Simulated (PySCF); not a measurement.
**ThN: energy against distance**

Set-up: PySCF, spin-free X2C with a Gaussian nucleus, basis sets Th ANO-RCC-VDZP, N ANO-RCC-VDZP. Energies in eV from Th (6d2 7s2) + N in their ground configurations at the same level. State: doublet, about 0.3 electrons in the 5f shell (Mulliken).

Curves on a restricted Hartree–Fock reference rise too fast on stretching and do not dissociate correctly.

| R (Å) | ROHF-CCSD |
| --- | --- |
| 1.669 | -4.175 |
| 1.743 | -4.908 |
| 1.798 | -5.175 |
| 1.854 | -5.259 |
| 1.910 | -5.203 |
| 1.984 | -4.965 |
| 2.076 | -4.489 |
| 2.188 | -3.769 |

Question: Put a parabola through the three lowest points of the ROHF-CCSD curve and estimate Re, k and ωe (reduced mass 13.21 u; 1 eV/Å² = 0.16022 mdyn/Å; ωe = 1302.8·√(k/μ) cm⁻¹).

Answer: Through R = 1.798, 1.854, 1.91 Å the second-order coefficient is 22.3 eV/Å², so Re ≈ 1.860 Å, k ≈ 7.15 mdyn/Å and ωe ≈ 959 cm⁻¹. A polynomial fit of higher order to the unrounded ROHF-CCSD energies gives Re = 1.857 Å, k = 7.15 mdyn/Å, ωe = 959 cm⁻¹; anharmonicity and rounding make the difference.

The higher-order fit for each curve: ROHF-CCSD: Re = 1.857 Å, ωe = 959 cm⁻¹, De = 5.26 eV.

Correlated steps freeze 35 core orbitals. Correlated levels converge slowly with the basis: in double zeta they bind strong bonds too weakly, by up to about 1 eV, and carry superposition errors of some tenths. These are scalar-relativistic numbers at best; spin–orbit coupling would shift them, the dissociation energy most. With d or f electrons several states lie close, and the lowest PBE0 determinant need not be the measured ground state.
